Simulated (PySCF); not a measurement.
C2H4ClFSi. Atoms are numbered in the order given.

```xyz
9

C     -2.4972     0.0204     0.3326
C     -1.3384    -0.4810     0.7827
Si     0.2798     0.3329     0.4086
F     -0.0253     1.6188    -0.5374
Cl     1.5077    -0.9617    -0.6367
H     -3.4596    -0.4577     0.5456
H     -2.5284     0.9320    -0.2734
H     -1.3479    -1.4003     1.3822
H      1.0292     0.8078     1.5928
```
Charge 0, spin multiplicity 1.

Geometry optimised at B3LYP-D3(BJ)/def2-SVP. The structure was generated by enumeration; whether it is a known compound was not checked. The values are those of a single conformer.

Level of theory: M06-2X/def2-TZVP in PySCF.

ESP charges are fitted to the potential on shells at 1.4 to 2.0 van der Waals radii. Atomic charges (e):

```
atom    IAO  ESP fit  meta-Löwdin  Löwdin
----  -----  -------  -----------  ------
C1    -0.24    -0.28        -0.19   -0.18
C2    -0.49    -0.25        -0.40   -0.32
Si3    1.28     0.40         1.13   -0.08
F4    -0.55    -0.22        -0.52   -0.01
Cl5   -0.33    -0.15        -0.31    0.22
H6     0.16     0.16         0.13    0.13
H7     0.16     0.18         0.13    0.13
H8     0.16     0.16         0.13    0.15
H9    -0.15    -0.02        -0.11   -0.03
```

Computed Mayer and Wiberg (Löwdin basis) orders of the bonds:
```tsv
bond	Mayer	Wiberg
C1–C2	1.84	2.21
C2–Si3	1.01	1.13
Si3–F4	1.05	1.67
Si3–Cl5	1.18	1.81
C1–H6	0.96	0.89
C1–H7	0.96	0.89
C2–H8	0.94	0.84
Si3–H9	0.96	0.92
```
